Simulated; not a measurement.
Computed with an electronic-structure code on PBE0-D4/def2-TZVP structures; ΔE is electronic, products minus reactants. CBS: MP2 limit from def2 TZ/QZ plus the TZ coupled-cluster correction, frozen cores. DFT in def2-TZVPP. B3LYP here is the variant with VWN-RPA as its local correlation; programs differ in this. For Se outer-core shells are correlated without core-valence functions, which leaves a few kJ/mol of doubt a bond. Scalar relativity is left out up to krypton. Each species was taken in one conformer, which may not be the lowest.

Reaction (isomerisation): `F[SiH2]OC[SeH]` → `OC(F)([SiH3])[SeH]`

(1) Is it downhill or uphill in electronic energy at CCSD(T)/CBS, and by how much? (An estimate is asked.)

(2) What do these levels give: PBE-D4, BLYP-D4, PBE0-D4, B3LYP-D4, PBE, r2SCAN, BHLYP, LC-ωPBE, HF/def2-SVP, MP2/def2-SVP, CCSD(T)/def2-SVP, MP2/def2-QZVPP? (Best estimate.)

Largest T1 diagnostic among the species: 0.012.

Results:

(1) Computed: Uphill: ΔE = +322.4 kJ/mol.

(2) The calculation gave: PBE-D4 285.9, BLYP-D4 302.3, PBE0-D4 301.5, B3LYP-D4 314.4, PBE 286.8, r2SCAN 308.5, BHLYP 332.6, LC-ωPBE 309.2, HF/def2-SVP 313.9, MP2/def2-SVP 299.4, CCSD(T)/def2-SVP 286.3, MP2/def2-QZVPP 334.6 kJ/mol.

From r2SCAN to r2SCAN0 (25 % exact exchange), in def2-TZVPP and without D4, ΔE moves by +9.5 kJ/mol. In def2-TZVPP, CCSD(T) changes the Hartree–Fock value by −28.3 kJ/mol (the triples alone add −6.2 kJ/mol) and MP2 changes it by −16.1 kJ/mol.

Wall times of runs on species here (10 atoms): BLYP-D4/def2-TZVPP single point (2 runs), 2.1 to 3 s each; PBE0-D4/def2-TZVPP single point (2 runs), 3.4 to 3.8 s each; MP2/def2-QZVPP single point (2 runs), 21 to 26 s each; CCSD(T)/def2-TZVPP single point (2 runs), 2.6 to 3.1 min each. They ran on 4 threads of Intel Xeon Platinum 8488C or virtual AMD Turin. The hosts were shared with other jobs. The program was a development build.
